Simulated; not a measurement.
The gradient vanishes at this geometry of Ti(OH)4 (point group C1).

```xyz
9

Ti     0.0653    -0.1144    -0.0793
O      1.4935    -0.5981    -1.0912
H      2.3159    -0.1151    -1.2145
O      0.5684     0.1140     1.6461
H      0.4280     0.8875     2.1999
O     -0.6022     1.4703    -0.6477
H     -1.4470     1.6681    -1.0612
O     -1.1832    -1.4144    -0.2237
H     -1.6386    -1.8979     0.4716
```
Charge 0, spin multiplicity 1.

Q: A frequency calculation with r2SCAN/def2-TZVP, unrestricted as run follows. What does it show?

A: Minimum. Harmonic wavenumbers (cm⁻¹): 85, 162, 173, 179, 194, 205, 240, 260, 293, 441, 445, 462, 474, 697, 759, 767, 782, 3858, 3861, 3864, 3870. No other multiplicity that converged ends lower. At this point <S²> = 0.00.
